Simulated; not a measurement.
Reactions of C₂H₉NSi₂ (`C=N[SiH](C)[SiH3]`).

Isolated molecules relaxed with PBE0-D4/def2-TZVP; ΔE leaves out vibrations. CCSD(T)/CBS is the MP2 limit (def2-TZVPP, def2-QZVPP) plus CCSD(T) − MP2 in def2-TZVPP, frozen cores. This one scheme is used for every species. For Se outer-core shells are correlated without core-valence functions, which leaves a few kJ/mol of doubt a bond. Scalar relativity is left out up to krypton. Each species was taken in one conformer, which may not be the lowest.

```tsv
reaction	MP2/CBS(def2) (kJ/mol)
`C=N[SiH](C)[SiH3]` → `N=CC[SiH2][SiH3]`	59
`C=N[SiH](C)[SiH3]` + `COCS[SiH3]` → `CO[SiH](C)[SiH3]` + `C=NCS[SiH3]`	-70
`C=N[SiH](C)[SiH3]` + H₂ → `C=N[SiH2]C` + SiH₄	-24
`C=N[SiH](C)[SiH3]` + H₂Se → `C[SiH]([SiH3])[SeH]` + `C=N`	-37
`C=N[SiH](C)[SiH3]` + `OB1N[SiH2]1` → `[SiH3]OB1N[SiH2]1` + `C=N[SiH2]C`	-109
`C=N[SiH](C)[SiH3]` + NH₃ → `C=N[SiH](N)[SiH3]` + CH₄	-61
`C=N[SiH](C)[SiH3]` + HCl → `C=N[SiH]([SiH3])Cl` + CH₄	-122
`C=N[SiH](C)[SiH3]` → `CC1[SiH2]N1[SiH3]`	0
`C=N[SiH](C)[SiH3]` → `C=C(N)[SiH2][SiH3]`	65
`C=N[SiH](C)[SiH3]` + `OC(F)(F)F` → `FC(F)(F)O[SiH3]` + `C=N[SiH2]C`	-95
```

Question: Give the CCSD(T)/CBS values in the same order. (Estimate.)

Answer: the program gave: 56, -67, -25, -35, -102, -59, -117, 18, 65, -89 kJ/mol.

Largest T1 diagnostic: 0.013, for `OB1N[SiH2]1`.

Wall times of runs on species here: CCSD(T)/def2-TZVPP single point (22 runs), 0.1 s to 22 min each. They ran on 2 to 4 threads of various AMD EPYC, Arm Neoverse and Intel Xeon processors (where recorded), plus one NVIDIA H100 GPU for one of the runs. Some shared hosts and GPUs; development build.
